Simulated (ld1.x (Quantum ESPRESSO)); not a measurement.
# Configuration tests for Tc (TM)

ld1.x (Quantum ESPRESSO) 7.5 input, shortened:

```
&input
   title='Tc', zed=43., rel=1, dft='PBE', iswitch=3,
   config='[Kr] 4d5 5s2 5p0'
 /
 &inputp
   pseudotype=2, tm=.true., lloc=2,
   nlcc=.true., rcore=1.15
 /
3
5S  1  0   2.00   0.00  2.55  2.55  0.0
5P  2  1   0.00   0.00  3.05  3.05  0.0
4D  3  2   5.00   0.00  2.10  2.10  0.0
 &test
   configts(1)='4d5 5s2 5p0'
 /
```

Energies are relative to the spin-unpolarised reference configuration 4d5 5s2 5p0; without spin polarisation the order of configurations can differ from experiment. Not all tests gave a result: 1 of 7 tests not solved or not reliable. Left out of the table: 4d4 5s2 5p1 (solver errors, printed error -2.6 eV). The frozen-core shift is the all-electron ΔE with the core orbitals held at their reference shape minus the fully relaxed ΔE.

```csv
valence configuration,charge,ΔE all-electron (eV),error AE − PS (meV),frozen-core shift (meV)
4d5 5s1 5p0,+1,8.153,-8.0,+2.6
4d5 5s0 5p0,+2,23.004,-45,+12
4d4 5s0 5p0,+3,51.710,-120,+201
4d3 5s0 5p0,+4,93.745,-607,+911
4d5 5s1.5 5p0,+0.5,3.282,-1.9,+0.8
4d5 5s0 5p2,0,7.711,-14,+3.3
```

These tests converged, but a pseudo level misses the all-electron one widely, so the file describes the atom poorly there or has found another state: 4d5 5s0 5p0: empty 5p by 2.3 eV (a node warning on the way).

Note: ghost states, extra bound levels that the all-electron valence spectrum of the same l lacks: s at -75.5 eV, p at -19.3 eV. A true bound ghost makes a file unfit for plane-wave use.

Run time: the run behind this needed 2.5 s on one thread (processor not recorded).
